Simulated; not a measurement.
Results of a calculation; reference values are marked as such.
Effect of the nuclear size on the mendelevium ion Md+, [Rn] 5f13 7s1. Level of theory: Dirac Kohn-Sham, LDA (Slater exchange, Perdew-Wang correlation), spin-unpolarised, spherical densities, finite nucleus; open shells fill j = l - 1/2 first; Fermi nuclear charge, rms radius 5.89 fm (a radial shooting solver on a logarithmic mesh with Libxc functionals). The rms radius is varied about that value; shifts are against it.

| rms radius (fm) | total energy shift (eV) | density at nucleus (e/bohr^3) | 1s1/2 shift (meV) | 2s1/2 shift (meV) | 5p1/2 shift (meV) | 6s1/2 shift (meV) | 6p1/2 shift (meV) | 7s1/2 shift (meV) | 7p1/2 (empty) shift (meV) |
|---|---|---|---|---|---|---|---|---|---|
| 4.7196 | -325 | 1.547e+07 | -122000 | -22700 | -42.2 | -81.3 | -4.29 | -6.78 | 1.02 |
| 5.3854 | -143 | 1.409e+07 | -53600 | -10000 | -18.6 | -35.8 | -1.90 | -2.98 | 0.448 |
| 5.8921 | 0 | 1.322e+07 | 0.000 | 0.000 | 0.000 | 0.000 | 0.000 | 0.000 | 0.000 |
| 6.334 | 128 | 1.256e+07 | 47900 | 8920 | 16.7 | 31.9 | 1.71 | 2.66 | -0.399 |
| 6.7465 | 249 | 1.201e+07 | 93500 | 17400 | 32.7 | 62.3 | 3.35 | 5.20 | -0.778 |

Slopes of the eigenvalues against <r^2> in GHz/fm^2, as finite differences over the two radii next to the reference (eigenvalue slopes, not the field-shift constants of lines): 1s1/2 2210000, 2s1/2 412000, 5p1/2 769, 6s1/2 1470, 6p1/2 78.5, 7s1/2 123, 7p1/2 (empty) -18.4.

Run times: 5 timed runs behind this took 0.17 to 0.18 s of wall time each (median 0.17 s), on one thread (processor not recorded).
